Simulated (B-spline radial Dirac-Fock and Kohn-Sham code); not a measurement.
**Form factor and incoherent scattering function of No⁶⁰⁺**

System: the No⁶⁰⁺ ion in the configuration [Kr] 4d6.

Method: configuration-average Dirac-Fock orbitals. Computed with a radial B-spline solver. f₀ is the Fourier transform of the spherical electron density, S the Waller-Hartree incoherent function, and s = sin θ/λ. The electron scattering factor follows from the Mott-Bethe formula f_e = 0.023934 Å⁻¹·(Z − f₀)/s².

```
s (Å⁻¹)      f₀       S  f_e (Å)
      0  42.000   0.000        –
   0.05  41.973   0.024  574.675
    0.1  41.892   0.094  143.862
   0.15  41.758   0.210   64.082
    0.2  41.571   0.372   36.158
   0.25  41.332   0.576   23.232
    0.3  41.044   0.822   16.210
   0.35  40.708   1.107   11.975
    0.4  40.325   1.428    9.226
   0.45  39.899   1.782    7.340
    0.5  39.432   2.166    5.990
    0.6  38.385   3.012    4.229
    0.7  37.207   3.940    3.165
    0.8  35.926   4.924    2.471
    0.9  34.567   5.940    1.993
      1  33.156   6.970    1.648
    1.1  31.719   7.996    1.390
    1.2  30.279   9.008    1.192
    1.4  27.472  10.959    0.910
    1.6  24.868  12.794    0.721
    1.8  22.548  14.510    0.587
      2  20.545  16.116    0.487
    2.5  16.808  19.659    0.326
      3  14.314  22.527    0.233
    3.5  12.378  24.813    0.175
      4  10.669  26.697    0.137
      5   7.855  29.745    0.090
      6   6.087  32.128    0.064
```

f₀ starts at the number of electrons, 42, and has fallen to half at s ≈ 1.95 Å⁻¹. The sum of ⟨r²⟩ over the electrons is 1.469 bohr². For an ion f_e diverges as s goes to zero, because of the net charge.
